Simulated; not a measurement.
Reaction (ligand exchange at a B–Br bond): `COB(O)Br` + NH₃ → `COB(N)O` + HBr

Program: an electronic-structure code. Geometries: PBE0-D4/def2-TZVP. ΔE: electronic, gas phase. CBS: MP2 limit from def2 TZ/QZ plus the TZ coupled-cluster correction, frozen cores. This one scheme is used for every species. DFT in def2-TZVPP. B3LYP here is the variant with VWN-RPA as its local correlation; programs differ in this. For Br outer-core shells are correlated without core-valence functions, which leaves a few kJ/mol of doubt a bond. Scalar relativity is left out up to krypton. Each species was taken in one conformer, which may not be the lowest.

Task: Is it downhill or uphill in electronic energy at CCSD(T)/CBS, and by how much? (Estimate.)

Result: The calculation gave: Downhill: ΔE = -0.12 eV.

Task: What do these levels give: B3LYP-D4, PBE, B3LYP, r2SCAN0, HF/def2-SVP, CCSD/def2-SVP? (Best estimate.)

Result: Computed: B3LYP-D4 -0.17, PBE -0.11, B3LYP -0.20, r2SCAN0 -0.16, HF/def2-SVP -0.35, CCSD/def2-SVP -0.29 eV.

Largest T1 diagnostic among the species: 0.011.

At CCSD(T), def2-SVP lies −0.15 eV from the extrapolated value and def2-TZVPP −0.03 eV. From BLYP to BHLYP (50 % exact exchange), in def2-TZVPP and without D4, ΔE moves by −0.08 eV. In def2-TZVPP, CCSD(T) changes the Hartree–Fock value by +0.11 eV (the triples alone add +0.03 eV) and MP2 changes it by +0.17 eV.

Wall times of runs on species here (2 to 11 atoms): PBE0-D4/def2-TZVPP single point (4 runs), 0.46 to 2.7 s each; CCSD(T)/def2-TZVPP single point (4 runs), 0.89 s to 2.9 min each. They ran on 2 to 4 threads of AMD EPYC 7R13 or Arm Neoverse V1 (where recorded). Some hosts were shared, so the times are rough. The program was a development build.
